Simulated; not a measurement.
`O=C(O)c1ccc2ccccc2c1` + H₂ → `O=CO` + `c1ccc2ccccc2c1`  (hydrogenolysis of a C–C bond)

Calculated with an electronic-structure code (gas phase, PBE0-D4/def2-TZVP geometries, no zero-point term in ΔE). CCSD(T)/CBS is the MP2 limit (def2-TZVPP, def2-QZVPP) plus CCSD(T) − MP2 in def2-TZVPP, frozen cores. This one scheme is used for every species. DFT in def2-TZVPP. One conformer a species, not always the lowest.

`O=C(O)c1ccc2ccccc2c1`:

Z-matrix (Å, degrees):
```
C
C 1 1.478
O 1 1.204 2 124.6
O 1 1.346 2 113.3 3 180.0
C 2 1.412 1 117.7 3 -0.0
C 2 1.372 1 122.0 3 180.0
H 4 0.967 1 106.0 2 180.0
C 5 1.363 2 120.2 1 180.0
H 5 1.083 2 118.2 1 -0.0
C 6 1.408 2 120.7 1 -180.0
H 6 1.083 2 120.0 1 0.0
C 8 1.414 5 120.9 2 0.0
H 8 1.085 5 120.3 2 -180.0
C 10 1.412 6 121.8 2 180.0
C 12 1.410 8 122.2 5 -180.0
C 14 1.367 10 120.7 6 -180.0
H 14 1.085 10 118.7 6 -0.0
C 15 1.368 12 120.7 8 180.0
H 15 1.085 12 118.8 8 -0.0
H 16 1.084 14 120.2 10 180.0
H 18 1.084 15 120.0 12 180.0
```

H₂:

Z-matrix (Å, degrees):
```
H
H 1 0.746
```

`O=CO`:

Z-matrix (Å, degrees):
```
C
O 1 1.194
O 1 1.335 2 125.1
H 1 1.099 2 125.1 3 -180.0
H 3 0.969 1 107.3 2 0.0
```

`c1ccc2ccccc2c1`:

Cartesian coordinates in Å:
```
C 0.657 -2.383 0.476
C 1.276 -2.039 -0.742
C 1.106 -0.791 -1.273
C 0.312 0.173 -0.615
C 0.117 1.471 -1.137
C -0.657 2.383 -0.476
C -1.276 2.039 0.742
C -1.106 0.791 1.273
C -0.312 -0.173 0.615
C -0.117 -1.470 1.137
H 0.799 -3.375 0.888
H 1.888 -2.771 -1.257
H 1.581 -0.523 -2.211
H 0.595 1.732 -2.076
H -0.799 3.375 -0.888
H -1.888 2.771 1.257
H -1.581 0.523 2.211
H -0.595 -1.732 2.076
```

```json
{"level": "r2SCAN-D4", "ΔE (kJ/mol)": "-9.8"}
{"level": "B2PLYP", "ΔE (kJ/mol)": "-23.0"}
{"level": "RPA@PBE/def2-TZVPP", "ΔE (kJ/mol)": "-18.2"}
{"level": "MP2/def2-SVP", "ΔE (kJ/mol)": "-7.3"}
```

Task: What does CCSD(T)/CBS give? (Best estimate.)

Result: the program gave: -17.0 kJ/mol. The listed levels differ from it by 7.2, -6.0, -1.2, 9.7 kJ/mol.

Largest T1 diagnostic among the species: 0.016.

The D4 term adds +12.9 kJ/mol with B3LYP and +7.6 kJ/mol with PBE0; it sums over pairs of atoms, weighted by their polarisabilities, and B3LYP, whose exchange is more repulsive, gets the larger term. In def2-TZVPP, CCSD(T) changes the Hartree–Fock value by +23.4 kJ/mol (the triples alone add +6.6 kJ/mol) and MP2 changes it by +28.8 kJ/mol.

CCSD(T)/CBS has its own doubt, a few kJ/mol and more with outer-core shells, so smaller differences from it don't rank the levels.

B3LYP here is the variant with VWN-RPA as its local correlation; programs differ in this.

Wall times of runs on species here (2 to 21 atoms): CCSD(T)/def2-SVP single point (4 runs), 0.1 to 9.5 s each on 2 to 5 threads, plus one NVIDIA H100 GPU for 2 of the runs; PBE0-D4/def2-TZVPP single point (4 runs), 0.05 to 13 s each on 2 to 5 threads, plus one NVIDIA H100 GPU for 2 of the runs; PBE0-D4/def2-TZVP relaxation (4 runs), 0.15 to 47 s each on 2 to 5 threads, plus one NVIDIA H100 GPU for 2 of the runs; CCSD(T)/def2-TZVPP single point (4 runs), 0.1 to 96 s each on 2 to 5 threads, plus one NVIDIA H100 GPU for 2 of the runs; PBE0-D4/def2-TZVP vibrational analysis (2 runs), 0.15 to 51 s each on 2 threads; CCSD(T)/def2-QZVPP single point (2 runs), 0.15 s to 8 min each on 2 threads. They ran on AMD EPYC or AMD EPYC 7R13 (where recorded). Some hosts and some GPUs were shared, and the program was a development build.
